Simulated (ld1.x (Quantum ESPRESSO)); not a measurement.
F (Z = 9): excitation energies, all-electron against PAW

F, PAW, made with ld1.x (Quantum ESPRESSO) 7.5 (PBE, scalar-relativistic). Core [He], reference 2s2 2p5. Waves: 2s (bound): rcut 0.55, rcutus 0.70 bohr; 2s channel at -1.45 Ry: rcut 0.55, rcutus 0.70 bohr; 2p (bound): rcut 1.15, rcutus 1.40 bohr; 2p channel at -0.2 Ry: rcut 1.15, rcutus 1.40 bohr; 3d channel at 0.4 Ry: rcut 1.00, rcutus 1.40 bohr; 3d channel at 2.75 Ry: rcut 1.00, rcutus 1.40 bohr. Local part: all-electron potential smoothed inside 1.30 bohr (lloc = -2). Core correction: Bessel-smoothed model core, default radius (core density twice the valence density). Augmentation charge: PSQ, inside the norm-conserving radii.

Energies are relative to the spin-unpolarised reference configuration 2s2 2p5; without spin polarisation the order of configurations can differ from experiment.

Its overlap operator is not positive definite in a basis up to 400 Ry (lowest eigenvalue s -1.52), so the file is unfit for use: the generalised eigenproblem breaks down once the basis is large enough, and its test numbers describe a broken file.

| valence configuration | charge | ΔE all-electron (eV) | error AE − PS (meV) |
| --- | --- | --- | --- |
| 2s2 2p4 | +1 | 19.390 | +2.5 |
| 2s2 2p3 | +2 | 57.775 | +15 |
| 2s2 2p2 | +3 | 118.413 | +31 |
| 2s1 2p5 | +1 | 38.493 | +1.7 |
| 2s2 2p4.5 | +0.5 | 7.543 | +0.1 |
| 2s2 2p5.3 | -0.3 | -2.670 | +0.5 |
| 2s2 2p1 | +4 | 204.215 | +24 |

Levels in the configuration 2s2 2p3:

| level | all-electron (eV) | pseudo (eV) |
| --- | --- | --- |
| 2s | -67.992 | -67.971 |
| 2p | -49.003 | -48.984 |

The ghost test of this file was not conclusive.

Cost: the calculation behind this needed 1.4 s of wall time on one thread (processor not recorded).
